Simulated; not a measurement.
Values are calculated unless marked as measured or tabulated.
Minus the highest occupied eigenvalue (eV) across the periodic table, ions of charge +4 in their NIST ground configurations, period by period with the f blocks last; some elements are not shown. Code: a radial shooting solver on a logarithmic mesh with Libxc functionals. Model: scalar-relativistic Kohn-Sham, LDA (Slater exchange, Perdew-Wang correlation), spin-polarised, spherical densities, finite nucleus; open shells are filled with parallel spins first (spin-orbit coupling, left out, can overturn this in heavy ions); Fermi nuclear charge, rms radius of each element as measured or else 0.836 A^(1/3) + 0.57 fm.

C 354.80  N 89.028  O 102.26  F 100.93  Ne 111.97
Mg 125.17  Al 137.05  Si 148.58  P 59.652  S 66.058  Cl 60.406  Ar 66.875
K 73.259  Ca 75.831  Sc 82.674  Ti 89.419  V 55.995  Cr 59.292  Mn 62.457  Fe 65.511  Co 68.469  Ni 65.879  Cu 69.175  Zn 72.345  Ga 75.412  Ge 78.389  As 58.175  Se 62.191  Br 53.231  Kr 57.723
Rb 62.119  Sr 63.634  Zr 72.933  Nb 43.990  Mo 47.223  Tc 50.343  Ru 53.383  Rh 56.361  Pd 55.608  Ag 58.790  Cd 61.887  In 64.921  Sn 67.907  Sb 50.840  Te 53.770  I 45.524  Xe 48.929
Cs 52.240  Ba 53.325  Lu 57.512  Hf 58.308  Ta 41.856  W 44.536  Re 47.139  Os 49.689  Ir 52.198  Pt 51.376  Au 54.118  Hg 56.779  Tl 59.381  Pb 61.942  Bi 51.869  Po 54.347  At 42.886  Rn 45.808
Fr 48.627  Ra 49.448  Lr 55.117  Rf 56.556  Db 38.846  Sg 41.210  Bh 43.490  Hs 45.712
La 56.827  Ce 60.241  Pr 49.282  Nd 50.828  Pm 52.240  Sm 53.533  Eu 54.722  Gd 55.816  Tb 56.823  Dy 52.444  Ho 53.624  Er 54.713  Tm 55.719  Yb 56.651
Ac 52.411  Th 55.281  Pa 38.511  U 40.564  Np 42.504  Pu 44.354  Am 46.123  Cm 47.823  Bk 49.461  Cf 47.131  Es 48.849  Fm 50.501  Md 52.093  No 53.630

Time and hardware: 101 timed runs behind this needed 0.06 to 5.2 s of wall time each (median 0.29 s), on one thread (processor not recorded).
